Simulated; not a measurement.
Ionisation ladder of lithium, from Li to Li2+. Each ion is in the ground configuration listed by NIST, and IE = E(next ion) - E(this ion), with E = 0 for the bare nucleus. Calculated with a radial shooting solver on a logarithmic mesh with Libxc functionals: scalar-relativistic Kohn-Sham, PBE, spin-polarised, spherical densities, finite nucleus; open shells are filled with parallel spins first; Fermi nuclear charge, rms radius 2.444 fm.

| species | configuration | IE, Delta-SCF (eV) | -e(HOMO) (eV) | HOMO | <r> HOMO (bohr) | IE, NIST (eV) | kind | error (eV) |
|---|---|---|---|---|---|---|---|---|
| Li | [He] 2s1 | 5.591 | 3.228 | 2s up | 3.79 | 5.392 | exp. | +0.199 |
| Li+ | [He] | 75.368 | 60.415 | 1s | 0.579 | 75.640 | theory | -0.272 |
| Li2+ | 1s1 | 122.12 | 103.69 | 1s up | 0.505 | 122.45 | theory | -0.3 |

Reference values: NIST Atomic Spectra Database (exp. = measured, semi-emp. = semi-empirical, theory = theoretical value adopted there). The ionisation energy per charge of the ion left behind rises most, in proportion, at Li+ ([He]), from 5.591 to 37.684 eV.

Cost: 3 timed runs behind this needed 0.03 to 3.2 s of wall time each, on one thread (processor not recorded).
